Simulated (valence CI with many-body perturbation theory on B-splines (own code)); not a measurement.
The numbers below are computed, except where a source is named.
## From CI to CI+MBPT in Fm⁶⁰⁺

Method: relativistic CI+MBPT: four valence electrons over a frozen Dirac-Fock core [Kr], a basis of 9 s, 9 p, 10 d, 8 f, 5 g, 3 h, 1 i functions for each j, with the one-electron correlation potential Σ1, the two-electron term Σ2, the three-electron term Σ3, Breit, model QED; selected CI, second order for the rest (own B-spline code, finite nucleus).

The last digits are not significant, and no measured levels were compared; by estimate large intervals hold to a few tenths of a per cent, small ones and those within an open d or f shell to about a per cent. The list stops below the first excitations out of the core. Only levels of the ground parity were solved; by the run's estimate the other parity begins above the list, which can be wrong where configurations are misplaced.

Each rung adds one term. CI alone is the Dirac-Coulomb CI over the frozen core; QED comes last and gives the full result, which names the levels. Energies are above (4d3/2^4) J=0 on the same rung, in cm⁻¹.

Levels are named by their leading jj configuration (3d3/2^4 stands for four electrons in 3d with j = 3/2), which in mixed levels can hold well under half, so a name can repeat and another be missing. Letters in brackets count levels of one name in rising energy.

```
                    Level  CI alone     Σ1     Σ2     Σ3   Breit    QED     Full
      (4d3/2^3 4d5/2) J=1    682156  +1779  +1562   +611  -11568  +1642   676182
      (4d3/2^3 4d5/2) J=4    750914  +1803  -1751   -291  -15257  +1645   737064
      (4d3/2^3 4d5/2) J=2    765711  +1808  -1077    -25  -13167  +1657   754907
      (4d3/2^3 4d5/2) J=3    781108  +1812  -2197   -382  -13457  +1653   768536
(4d3/2^2 4d5/2^2) J=2 [a]   1405200  +3546  +2441   +600  -23331  +3275  1391730
    (4d3/2^2 4d5/2^2) J=0   1407210  +3553  +3822   -172  -22493  +3285  1395210
(4d3/2^2 4d5/2^2) J=4 [a]   1430600  +3575   +803   +321  -26147  +3289  1412440
(4d3/2^2 4d5/2^2) J=3 [a]   1436670  +3575   +710    -24  -24714  +3290  1419510
    (4d3/2^2 4d5/2^2) J=5   1461400  +3586  -1404   -188  -27987  +3285  1438690
    (4d3/2^2 4d5/2^2) J=6   1482370  +3600  -2796   -111  -30416  +3287  1455930
    (4d3/2^2 4d5/2^2) J=1   1480740  +3581   +615   -260  -23892  +3293  1464080
(4d3/2^2 4d5/2^2) J=3 [b]   1494430  +3576   -854   -425  -25582  +3281  1474420
(4d3/2^2 4d5/2^2) J=4 [b]   1506030  +3591  -1399  -1231  -27376  +3290  1482900
(4d3/2^2 4d5/2^2) J=2 [b]   1509310  +3581   -465   -419  -25394  +3290  1489910
(4d3/2^2 4d5/2^2) J=2 [c]   1566000  +3571  +1841   -950  -23720  +3289  1550030
(4d3/2^2 4d5/2^2) J=4 [c]   1596160  +3590  -2567  -1043  -25536  +3293  1573900
(4d3/2^2 4d5/2^2) J=2 [d]   1659150  +3603  -1860  -1960  -23649  +3305  1638590
```

The middle columns are the shifts that each term adds.

Task: How does the ionisation energy move along the ladder, and which term matters most?

Result: CI alone 3986.0, + Σ1 3989.2, + Σ2 3992.1, + Σ3 3992.1, + Breit 3988.0, + QED 3988.2 eV. The largest step is Breit, -4.1 eV. NIST lists 3986 ± 10 eV (theoretical).

The calculation behind this took 1.9 min of wall time on one thread of Arm Neoverse V1. The host was shared, so the time is rough.
